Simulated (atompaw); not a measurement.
**astatine (At): one change to a PAW (atompaw) potential, before and after**

astatine, PAW, made with atompaw 4.2.0.5 (PBE, scalar-relativistic). Core [Xe] 4f14 5d10, reference 6s2 6p5. Waves: 6s (bound): rc 1.50 bohr; 6s channel at 2.05 Ry: rc 1.50 bohr; 6p (bound): rc 2.60 bohr; 6p channel at 2.25 Ry: rc 2.60 bohr; 6d channel at -0.05 Ry: rc 1.95 bohr; 6d channel at 1.15 Ry: rc 1.95 bohr. Local part: bessel scheme, radius 2.50 bohr. Core correction: smooth core density matched at 1.75 bohr. Augmentation charge: besselshape compensation charge, radius 2.20 bohr; PAW radius 2.60 bohr; waves and projectors: custom polynom gramschmidtortho.

Change: all radii scaled by about 0.88 (s 1.32, p 2.28, d 1.72 bohr); local potential bessel scheme, radius 2.20 bohr; augmentation besselshape compensation charge, radius 1.94 bohr; PAW radius 2.28 bohr; waves and projectors: custom polynom gramschmidtortho; core correction smooth core density matched at 1.54 bohr.

Cutoffs: the cutoffs (Ry, on a coarse ladder) from which the occupation-weighted sum of valence levels, in a spherical-Bessel basis at the reference potential, stays within 10 and 1 mRy of its value at 400 Ry; they do not see the model core or the augmentation charge, which bear on the density cutoff.

Q: What does the change do?

A: The potential gets harder (25 Ry and 50 Ry → 30 Ry and 55 Ry); both files keep a bound ghost (d, s). A smaller radius makes the pseudo-wave follow the all-electron one further in, where it bends more sharply, so more plane waves are needed.

| quantity | base | changed |
| --- | --- | --- |
| cutoff, loose | 25 Ry | 30 Ry |
| cutoff, tight | 50 Ry | 55 Ry |
| loose cutoff by channel (10 mRy a level) | s 25 Ry, p 6 Ry | s 30 Ry, p 6 Ry |
| bound ghosts | d, s | s, d |
| lowest overlap eigenvalue by channel | s 0.95, p 0.47, d 0.91 | s 0.65, p 0.13, d 0.95 |

 A true bound ghost makes a file unfit for plane-wave use even where its test errors are small: the radial tests pick states by their node count and pass the ghost by. The cutoffs see the waves, projectors and local potential, not the compensation charge or the core.

Time and hardware: of two timed runs behind this, the shorter took 13 s of wall time and the longer 14 s, on one thread (processor not recorded).
